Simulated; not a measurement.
Problem. Valence configurations of Es3+ (all share [Rn]). Calculated with a radial shooting solver on a logarithmic mesh with Libxc functionals: scalar-relativistic Kohn-Sham, SCAN, spin-polarised, spherical densities, finite nucleus; open shells are filled with parallel spins first (spin-orbit coupling, left out, can overturn this in heavy ions); meta-GGA in the generalised Kohn-Sham scheme; Fermi nuclear charge, rms radius 5.85 fm (estimated from 0.836 A^(1/3) + 0.57 fm). Order these by energy: 5f8 6d1 7p1; 5f7 6d2 7p1; 5f9.5 7p0.5; 5f9 6d1; 5f7 6d2 7s1; 5f6 6d2 7s1 7p1; 5f10; 5f9 7p1; 5f7 6d1 7s1 7p1.

Solution. From the lowest, in eV above it: 5f10 0.000; 5f9.5 7p0.5 8.447; 5f9 6d1 9.565; 5f9 7p1 17.947; 5f8 6d1 7p1 30.670; 5f7 6d2 7s1 36.032; 5f7 6d2 7p1 45.374; 5f7 6d1 7s1 7p1 47.702; 5f6 6d2 7s1 7p1 71.789. NIST lists [Rn] 5f10 as the ground configuration; this level of theory agrees among the configurations tried. The energies are those of spherical high-spin densities, not of single terms. No valid solution was reached for [Rn] 5f9 7s1.

Run times: 10 timed runs behind this (1 unconverged or failed) lasted 0.28 to 0.37 s of wall time each (median 0.33 s), on one thread (processor not recorded).
